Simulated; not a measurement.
Reactions of `CB[Si]1(N)C=N1`.

Gas-phase electronic energies from the program, PBE0-D4/def2-TZVP geometries. CBS: MP2 limit from def2 TZ/QZ plus the TZ coupled-cluster correction, frozen cores. This one scheme is used for every species. DFT in def2-TZVPP. Elements past krypton have def2 core potentials. For Ge, I outer-core shells are correlated without core-valence functions, which leaves a few kJ/mol of doubt a bond. Scalar relativity is left out up to krypton. Each species was taken in one conformer, which may not be the lowest.

```csv
reaction,PBE-D4 (kcal/mol),CCSD(T)/CBS(def2) (kcal/mol)
`CB[Si]1(N)C=N1` + `BF` → `CBBF` + `N[SiH]1C=N1`,7.6,4.5
`CB[Si]1(N)C=N1` + `[F][GeH3]` → `C[BH][GeH2][F]` + `N[SiH]1C=N1`,3.9,-0.6
`CB[Si]1(N)C=N1` + HI → `CBI` + `N[SiH]1C=N1`,-15.9,-21.4
`CB[Si]1(N)C=N1` + `NCS` → `CBSCN` + `N[SiH]1C=N1`,-27.0,-29.6
`CB[Si]1(N)C=N1` + `NCF` → `CBNCF` + `N[SiH]1C=N1`,-28.5,-34.1
```

Largest T1 diagnostic: 0.018, for `CB[Si]1(N)C=N1`.

Wall times of runs on species here: PBE0-D4/def2-TZVP vibrational analysis (8 runs), 2.1 s to 1.7 min each. They ran on 2 threads of Arm Neoverse V1 or Arm Neoverse V2 (where recorded). Some shared hosts; development build.
